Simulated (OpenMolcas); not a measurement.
An OpenMolcas run meant for Fr I (ANO-RCC-VDZP, DKH2; inactive shells 1s 2s 2p 3s 3p 3d 4s 4p 4d 4f 5s 5p 5d 6s 6p; intended active space 1 electron in 9 orbitals (6d 7s 7p)). One step of its input:

```
&CASPT2
Multistate=6 1 2 3 4 5 6
Frozen=20 19
IPEA=-0.25
Imaginary=0.1
MaxIter=60
WThr=0.0 0.3 0.05
PrWF=0.5
NoMix
```

The run finished. Its levels beside those of a sound run (SS-CASPT2, IPEA 0.25 Eh, imaginary shift 0.1 Eh (closed shells correlated: 6s 6p)), in cm-1 above each run's lowest level:

| Level | This run | Usual run |
| --- | --- | --- |
| 7s 2S 1/2 | 0.0 | 0.0 |
| 7p 2P* 1/2 | 11558 | 11156 |
| 7p 2P* 3/2 | 12425 | 12023 |
| 6d 2D 3/2 | 18561 | 18209 |
| 6d 2D 5/2 | 19697 | 19344 |

Q: Which setting is unsound, and how much does it matter here?

A: The IPEA shift is negative. Against the sound run the excited levels shown move by 380 cm-1 on average and by 400 cm-1 at most.

ANO sets are built for ground and valence states and can reach diffuse excited orbitals poorly. With one active electron, CASPT2 adds the correlation within the correlated inactive shells and between them and that electron, and leaves the splitting within a term as the reference gives it. Only configurations of the active space appear.

* marks odd parity.

Cost: of two timed runs behind this, the shorter took 2.1 s of wall time and the longer 2.2 s, on one thread (processor not recorded). Launch command: `OMP_NUM_THREADS=1 MOLCAS_MEM=2252 MOLCAS_PROJECT=a pymolcas a.inp > a.log`.
